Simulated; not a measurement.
Reactions of `B[N]1[CH2][AlH]1`.

Gas-phase electronic energies from the program, PBE0-D4/def2-TZVP geometries. CCSD(T)/CBS is the MP2 limit (def2-TZVPP, def2-QZVPP) plus CCSD(T) − MP2 in def2-TZVPP, frozen cores. This one scheme is used for every species. DFT in def2-TZVPP. For Se outer-core shells are correlated without core-valence functions, which leaves a few kJ/mol of doubt a bond. Scalar relativity is left out up to krypton. Each species was taken in one conformer, which may not be the lowest.

| reaction | PBE0-D4 (kcal/mol) | CCSD/CBS(def2) (kcal/mol) | HF/CBS(def2) (kcal/mol) | CCSD(T)/CBS(def2) (kcal/mol) |
| --- | --- | --- | --- | --- |
| `B[N]1[CH2][AlH]1` + `OB[SiH2][AlH2]` → `BOB[SiH2][AlH2]` + `[CH2]1[NH][AlH]1` | 6.5 | 6.0 | 4.8 | 6.2 |
| `B[N]1[CH2][AlH]1` + `F[SiH2]N[SiH3]` → `BN([SiH3])[SiH2]F` + `[CH2]1[NH][AlH]1` | 5.7 | 5.0 | 6.7 | 4.7 |
| `B[N]1[CH2][AlH]1` + `CNC(C)=O` → `BNC(C)=O` + `C[N]1[CH2][AlH]1` | 5.3 | 4.3 | 4.7 | 4.3 |
| `B[N]1[CH2][AlH]1` + `OC[SiH2]Cl` → `BOC[SiH2]Cl` + `[CH2]1[NH][AlH]1` | -0.7 | -2.3 | -3.1 | -2.2 |
| `B[N]1[CH2][AlH]1` + `CC[SeH]` → `B[Se]CC` + `[CH2]1[NH][AlH]1` | 9.3 | 9.4 | 13.8 | 8.7 |
| `B[N]1[CH2][AlH]1` + `C=C([SiH3])S` → `BSC(=C)[SiH3]` + `[CH2]1[NH][AlH]1` | 7.2 | 8.1 | 11.8 | 7.3 |
| `B[N]1[CH2][AlH]1` + `COC(O)S` → `BSC(O)OC` + `[CH2]1[NH][AlH]1` | 5.9 | 7.8 | 11.5 | 6.8 |

Largest T1 diagnostic: 0.017, for `BOB[SiH2][AlH2]`.

Wall times of runs on species here: PBE0-D4/def2-TZVP vibrational analysis (9 runs), 42 s to 2.9 min each. They ran on 2 to 4 threads of various AMD EPYC and Arm Neoverse processors (where recorded), plus one NVIDIA H100 GPU for one of the runs. Some shared hosts and GPUs; development build.
